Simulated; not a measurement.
Ru+, 43 electrons, occupied as [Ar] 3d10 4s2 4p4 4d7 5s2 (not the ground configuration).

Calculated with a radial shooting solver on a logarithmic mesh with Libxc functionals: Dirac Kohn-Sham, AM05, spin-unpolarised, spherical densities, finite nucleus; open shells are shared between the two j in proportion to 2j + 1; Fermi nuclear charge, rms radius 4.4809 fm.

Energy parts (eV):
part                       energy
total                 -123090.048
kinetic                128057.099
electron-nucleus      -297097.801
Hartree                 49446.292
exchange-correlation    -3495.637

Orbitals (lengths in bohr, moments of r in powers of bohr; <r^-3> diverges for s and p1/2; r(90%) holds 90 % of the orbital's charge):
| orbital | occ. | eigenvalue (eV) | r(90%) | <r^-3> | <1/r> | small-component weight |
|---|---|---|---|---|---|---|
| 1s1/2 | 2 | -21921.67 | 0.0600 | - | 45.84 | 2.58e-02 |
| 2s1/2 | 2 | -3170.229 | 0.225 | - | 10.48 | 5.34e-03 |
| 2p1/2 | 2 | -2932.392 | 0.202 | - | 10.47 | 5.35e-03 |
| 2p3/2 | 4 | -2801.670 | 0.209 | 2799 | 9.917 | 5.16e-03 |
| 3s1/2 | 2 | -575.2246 | 0.595 | - | 3.622 | 1.46e-03 |
| 3p1/2 | 2 | -482.8708 | 0.598 | - | 3.526 | 1.40e-03 |
| 3p3/2 | 4 | -460.6582 | 0.613 | 482.5 | 3.393 | 1.35e-03 |
| 3d3/2 | 4 | -296.7546 | 0.608 | 72.15 | 3.218 | 1.24e-03 |
| 3d5/2 | 6 | -292.4199 | 0.613 | 68.45 | 3.183 | 1.22e-03 |
| 4s1/2 | 2 | -94.5499 | 1.46 | - | 1.374 | 3.61e-04 |
| 4p1/2 | 1.33333 | -66.4744 | 1.59 | - | 1.260 | 3.13e-04 |
| 4p3/2 | 2.66667 | -62.8714 | 1.64 | 78.39 | 1.220 | 2.99e-04 |
| 4d3/2 | 2.8 | -20.6147 | 2.26 | 7.246 | 0.9264 | 1.84e-04 |
| 4d5/2 | 4.2 | -20.1899 | 2.28 | 6.824 | 0.9164 | 1.81e-04 |
| 5s1/2 | 2 | -13.4029 | 4.04 | - | 0.4676 | 5.52e-05 |

The highest occupied level is 5s1/2 at -13.403 eV. The electron density at the nucleus is 1.098e+05 e/bohr^3. Summed over all electrons, <r^2> = 46.09 bohr^2, which gives a Langevin (diamagnetic) susceptibility term of -36.5 x 10^-6 cm^3/mol. The density falls to 0.001 e/bohr^3 at r = 4.27 bohr.

Cost: the run behind this took 0.12 s (wall time) on one thread (processor not recorded).
